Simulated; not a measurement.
Reactions of CH7GaOSi (`C[SiH](O)[GaH2]`).

Program: an electronic-structure code. Geometries: PBE0-D4/def2-TZVP. ΔE: electronic, gas phase. CCSD(T)/CBS is the MP2 limit (def2-TZVPP, def2-QZVPP) plus CCSD(T) − MP2 in def2-TZVPP, frozen cores. This one scheme is used for every species. DFT in def2-TZVPP. B3LYP here is the variant with VWN-RPA as its local correlation; programs differ in this. For Ga outer-core shells are correlated without core-valence functions, which leaves a few kJ/mol of doubt a bond. Scalar relativity is left out up to krypton. Each species was taken in one conformer, which may not be the lowest. Close contacts that the SMILES don't draw, and that count in the energies: Ga···N 2.54 Å in `C[CH](N)[GaH2]`.

| reaction | PBE-D4 (kJ/mol) | B3LYP-D4 (kJ/mol) | CCSD(T)/CBS(def2) (kJ/mol) |
| --- | --- | --- | --- |
| `C[SiH](O)[GaH2]` + NH₃ → `[NH2][GaH2]` + `C[SiH2]O` | -41 | -50 | -56 |
| `C[SiH](O)[GaH2]` + CH₃NH₂ → `CN[SiH](C)O` + `[GaH3]` | -54 | -68 | -67 |
| `C[SiH](O)[GaH2]` + NH₃ → `C[SiH](N)O` + `[GaH3]` | -49 | -62 | -63 |
| `C[SiH](O)[GaH2]` + PH₃ → `C[SiH](O)P` + `[GaH3]` | -19 | -17 | -19 |
| `C[SiH](O)[GaH2]` + `CCN` → `C[CH](N)[GaH2]` + `C[SiH2]O` | 32 | 35 | 27 |
| `C[SiH](O)[GaH2]` + CH₃OH → `C[O][GaH2]` + `C[SiH2]O` | -57 | -67 | -68 |
| `C[SiH](O)[GaH2]` + `O[SiH](F)F` → `C[SiH](O)[Si](O)(F)F` + `[GaH3]` | 9 | 13 | 21 |

Largest T1 diagnostic: 0.015, for `C[O][GaH2]`.

Wall times of runs on species here: PBE0-D4/def2-TZVP vibrational analysis (14 runs), 7.5 s to 4.6 min each. They ran on 2 to 4 threads of various AMD EPYC and Arm Neoverse processors (where recorded), plus one NVIDIA H100 GPU for one of the runs. Some shared hosts and GPUs; development build.
